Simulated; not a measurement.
The gradient vanishes at this geometry of [SOF]+ (point group C∞v).

```xyz
3

S      0.0000     0.0000     0.0667
O      0.0000     0.0000     1.4957
F      0.0000     0.0000    -1.5625
```
Charge +1, spin multiplicity 1.

Question: A frequency calculation with PBE/def2-TZVP, restricted follows. What does it show?

Answer: Saddle of order 2, 493i, 493i cm⁻¹. Modes (cm⁻¹): 493i, 493i, 644, 1293. The lowest imaginary mode moves mainly O2, S1, F3. Stepping along it and relaxing lowers the energy by 48.7 kcal/mol: the bonds are kept, in a shape that is bent, 112° (that point against this one: F–S 1.54 against 1.63 Å; sorted bond angles differing by up to 68°), and the point group is then Cs (minimum).
